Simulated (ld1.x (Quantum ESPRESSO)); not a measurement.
# Building the RRKJ potential for Mn (PBEsol, scalar-relativistic).

ld1.x (Quantum ESPRESSO) 7.5 input, shortened:

```
&input
   title='Mn', zed=25., rel=1, dft='PBESOL', iswitch=3,
   config='[Ar] 3d5 4s2 4p0'
 /
 &inputp
   pseudotype=2, tm=.false., lloc=1,
   nlcc=.true., new_core_ps=.true., rcore=1.75
 /
3
4S  1  0   2.00   0.00  1.85  1.85  0.0
3D  3  2   5.00   0.00  1.75  1.75  0.0
4P  2  1   0.00   0.00  2.55  2.55  0.0
 &test
   configts(1)='3d5 4s2 4p0'
 /
```

All-electron outer shells of the reference configuration (PBEsol, scalar-relativistic, ld1.x):

| shell | level (eV) | outermost node (bohr) | outermost maximum (bohr) |
| --- | --- | --- | --- |
| 3s | -85.64 | 0.34 | 0.74 |
| 3p | -54.48 | 0.31 | 0.75 |
| 3d | -6.79 | – | 0.76 |
| 4s | -5.12 | 1.05 | 2.51 |
| 4p | -1.35 | 1.16 | 3.38 |

**Question.** Does this generation succeed?

**Answer.** No. ld1.x (Quantum ESPRESSO) 7.5 stopped with "compute_chi: n is too large": the Bessel-function wave could not be built (negative determinant in compute_phi), and the routine for χ then failed on it.

A run of the calculation behind this lasted 0.11 s of wall time on one thread (processor not recorded).
